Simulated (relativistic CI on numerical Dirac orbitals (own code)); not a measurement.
# Level scheme of Bk XII

Calculated at this level of theory: Dirac-Coulomb-Breit CI, separate exchange-only KLI orbitals for each configuration, model QED (radiative potential, 1s self-energy scaled to tabulated hydrogen-like ionisation energies), unscaled Slater integrals (own radial code, finite nucleus).

CI space (outside the closed core [Xe] 4f14 5d10): 5f⁴6s²6p², 5f³6s6p⁴. The list is cut by size and lacks configurations that can hold low levels.

```
No.  Configuration  Term   J  E (eV)   %  Lifetime (s)          jj configuration (%)
  1      5f⁴6s²6p²    ⁵I   4  0.0000  40                        5f5/2^4 6p1/2^2 (67)
  2      5f⁴6s²6p²    ⁵I   5  1.4226  33      1.14e-02    5f5/2^3 5f7/2 6p1/2^2 (81)
  3      5f⁴6s²6p²    ³F   2  2.1260  17      7.24e+01          5f5/2^4 6p1/2^2 (86)
  4      5f⁴6s²6p²    ⁵I   6  2.5269  24      2.13e-02  5f5/2^2 5f7/2^2 6p1/2^2 (48)
  5      5f⁴6s²6p²    ⁵F   1  2.9932  42      7.11e-02    5f5/2^3 5f7/2 6p1/2^2 (89)
  6      5f⁴6s²6p²    ³G   4  3.0965  15      6.91e-03    5f5/2^3 5f7/2 6p1/2^2 (64)
  7      5f⁴6s²6p²    ⁵I   7  3.2711  19      9.83e-02    5f5/2^3 5f7/2 6p1/2^2 (57)
  8      5f⁴6s²6p²    ⁵F   3  3.5533  21      2.30e-02    5f5/2^3 5f7/2 6p1/2^2 (86)
  9      5f⁴6s²6p²    ⁵G   2  3.6328  29      3.43e-02    5f5/2^3 5f7/2 6p1/2^2 (84)
 10      5f⁴6s²6p²    ³K   8  3.7923  19      5.86e-01    5f5/2^3 5f7/2 6p1/2^2 (70)
 11      5f⁴6s²6p²    ⁵G   3  3.8180  27      1.19e-02    5f5/2^3 5f7/2 6p1/2^2 (92)
 12      5f⁴6s²6p²    ⁷P   2  3.9864  20      4.06e-02    5f5/2^3 5f7/2 6p1/2^2 (70)
 13      5f⁴6s²6p²    ³K   6  4.5388  32      4.13e-03  5f5/2^2 5f7/2^2 6p1/2^2 (60)
 14      5f⁴6s²6p²    ³G   5  4.6259  17      1.22e-02    5f5/2^3 5f7/2 6p1/2^2 (60)
 15      5f⁴6s²6p²    ³L   7  4.8769  23      6.23e-03  5f5/2^2 5f7/2^2 6p1/2^2 (45)
 16      5f⁴6s²6p²    ⁵F   4  4.9034  20      9.98e-03  5f5/2^2 5f7/2^2 6p1/2^2 (64)
 17      5f⁴6s²6p²    ⁵D   0  5.2198  48      1.50e+00          5f5/2^4 6p1/2^2 (75)
 18      5f⁴6s²6p²    ³M   8  5.2811  20      1.03e-02  5f5/2^2 5f7/2^2 6p1/2^2 (50)
 19      5f⁴6s²6p²    ⁵G   4  5.5846  17      3.13e-03  5f5/2^2 5f7/2^2 6p1/2^2 (81)
 20      5f⁴6s²6p²    ⁵F   2  5.7827  16      4.02e-03  5f5/2^2 5f7/2^2 6p1/2^2 (80)
 21      5f⁴6s²6p²    ³G   3  5.8365  24      4.42e-03  5f5/2^2 5f7/2^2 6p1/2^2 (88)
 22      5f⁴6s²6p²    ⁵F   5  5.9591  20      1.34e-02  5f5/2^2 5f7/2^2 6p1/2^2 (53)
 23      5f⁴6s²6p²    ⁵D   1  6.1959  34      7.76e-03    5f5/2^3 5f7/2 6p1/2^2 (47)
 24      5f⁴6s²6p²    ³F   2  6.2577  27      5.25e-03  5f5/2^2 5f7/2^2 6p1/2^2 (68)
 25      5f⁴6s²6p²    ⁵D   1  6.3112  32      9.43e-03  5f5/2^2 5f7/2^2 6p1/2^2 (45)
 26      5f⁴6s²6p²    ³I   5  6.3189  28      5.44e-03  5f5/2^2 5f7/2^2 6p1/2^2 (59)
 27      5f⁴6s²6p²    ³F   4  6.4670  19      8.60e-03  5f5/2^2 5f7/2^2 6p1/2^2 (48)
 28      5f⁴6s²6p²    ⁵D   3  6.5695  17      1.14e-02  5f5/2^2 5f7/2^2 6p1/2^2 (74)
 29      5f⁴6s²6p²    ⁵G   6  6.6539  29      1.58e-02  5f5/2^2 5f7/2^2 6p1/2^2 (47)
 30      5f⁴6s²6p²    ³H   5  6.6924  18      5.23e-03  5f5/2^2 5f7/2^2 6p1/2^2 (58)
 31      5f⁴6s²6p²    ³M   9  6.6930  23      8.55e-03  5f5/2^2 5f7/2^2 6p1/2^2 (97)
 32      5f⁴6s²6p²    ³L   8  6.7039  25      1.18e-02  5f5/2^2 5f7/2^2 6p1/2^2 (90)
 33      5f⁴6s²6p²    ⁵D   0  6.8387  46      1.63e-02  5f5/2^2 5f7/2^2 6p1/2^2 (95)
 34      5f⁴6s²6p²    ³F   2  6.9817  25      3.01e-03  5f5/2^2 5f7/2^2 6p1/2^2 (86)
 35      5f⁴6s²6p²    ³F   4  7.0331  21      7.10e-03    5f5/2^3 5f7/2 6p1/2^2 (45)
 36      5f⁴6s²6p²    ³I   6  7.1732  21      1.15e-02  5f5/2^2 5f7/2^2 6p1/2^2 (81)
 37      5f⁴6s²6p²    ⁵D   2  7.1808  25      1.16e-02  5f5/2^2 5f7/2^2 6p1/2^2 (61)
 38      5f⁴6s²6p²    ³K   7  7.2311  18      2.38e-03    5f5/2 5f7/2^3 6p1/2^2 (70)
 39      5f⁴6s²6p²    ³M   8  7.5936  17      3.24e-03    5f5/2 5f7/2^3 6p1/2^2 (51)
 40      5f⁴6s²6p²    ³I   7  7.6461  29      8.66e-03  5f5/2^2 5f7/2^2 6p1/2^2 (78)
 41      5f⁴6s²6p²    ³H   6  7.8408  27      5.34e-03  5f5/2^2 5f7/2^2 6p1/2^2 (56)
 42      5f⁴6s²6p²    ⁵D   3  7.8616  17      1.14e-02  5f5/2^2 5f7/2^2 6p1/2^2 (58)
 43      5f⁴6s²6p²    ³G   4  7.8955  19      3.50e-03    5f5/2 5f7/2^3 6p1/2^2 (52)
 44      5f⁴6s²6p²    ³M  10  8.0062  33      6.08e-02  5f5/2^2 5f7/2^2 6p1/2^2 (75)
 45      5f⁴6s²6p²    ³H   4  8.3191  17      5.55e-03  5f5/2^2 5f7/2^2 6p1/2^2 (77)
```

Energies count from the lowest computed level; lifetimes are radiative, by E1, M1, E2, M2 decay to levels of this space only. Filled j subshells are mostly left out of the jj labels.

The mean weight of the leading LS term, summed over parents, in these 45 levels is 25 %, and that of the leading jj configuration (from the same eigenvectors) 68 %, so jj coupling describes them better and the LS labels are nominal.

At this charge energies of transitions that change n are usually good to better than 1 %, and those within a shell (Δn = 0) to a few per cent. Terms inside the open d or f shell come out 10 to 20 % too wide with unscaled integrals. Levels and lines within the n = 5 or 6 shells can be off by up to 10 % or somewhat more, and those that change n by about 2 %, since core polarisation is missing.

LS names give the leading component of a level, which can be under half, so a name can repeat, a term be missing and a line seem to break the LS rules.

Time and hardware: the run behind this took 1.8 s of wall time on one thread (processor not recorded).
